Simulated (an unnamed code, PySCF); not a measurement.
Al(F)(NCO)(OH) (CHAlFNO2), SMILES [Al]([OH])([N]=C=O)[F]. Atoms are numbered in the order given.

```xyz
7

Al    -0.1017     0.9889     0.0000
F     -1.6323     1.6124     0.0000
N      0.0936    -0.7630     0.0000
C      0.1685    -1.9639     0.0000
O      0.2512    -3.1315     0.0000
O      1.1879     2.0708     0.0000
H      2.1245     1.8583     0.0000
```

Geometry: B3LYP-D3(BJ)/def2-SVP. The structure was generated by enumeration; whether it is a known compound was not checked. The values are those of a single conformer.

Two levels are set side by side: PBE-D3(BJ)/def2-SVP (unnamed code) and B3LYP-D3(BJ)/def2-SVP (unnamed code). Each level has its own optimised geometry; the coordinates shown are those of the second. Frequencies come from the Hessian of PySCF at each geometry. Differences are taken from unrounded values.

```tsv
quantity	B3LYP-D3(BJ)
mean bond length (Å)	1.406
bond Al1–F2 (Å)	1.653
bond Al1–N3 (Å)	1.763
bond Al1–O6 (Å)	1.683
bond N3–C4 (Å)	1.203
bond C4–O5 (Å)	1.171
bond O6–H7 (Å)	0.960
highest harmonic wavenumber (cm⁻¹)	3939
mean harmonic wavenumber (cm⁻¹)	888
zero-point energy (kcal/mol)	19.04
```

What does PBE-D3(BJ) give, and how far is it from B3LYP-D3(BJ)? (The exact figures need the calculation; the answer reports its results.)


| quantity | PBE-D3(BJ) | PBE-D3(BJ) minus B3LYP-D3(BJ) |
|---|---|---|
| mean bond length (Å) | 1.417 | 0.011 |
| bond Al1–F2 (Å) | 1.664 | 0.012 |
| bond Al1–N3 (Å) | 1.772 | 0.009 |
| bond Al1–O6 (Å) | 1.699 | 0.016 |
| bond N3–C4 (Å) | 1.213 | 0.010 |
| bond C4–O5 (Å) | 1.181 | 0.011 |
| bond O6–H7 (Å) | 0.969 | 0.009 |
| highest harmonic wavenumber (cm⁻¹) | 3823 | -116 |
| mean harmonic wavenumber (cm⁻¹) | 863 | -24 |
| zero-point energy (kcal/mol) | 18.51 | -0.52 |

Exact exchange shortens and stiffens bonds; PBE has none. Differences between two approximate levels are no errors against the true value.
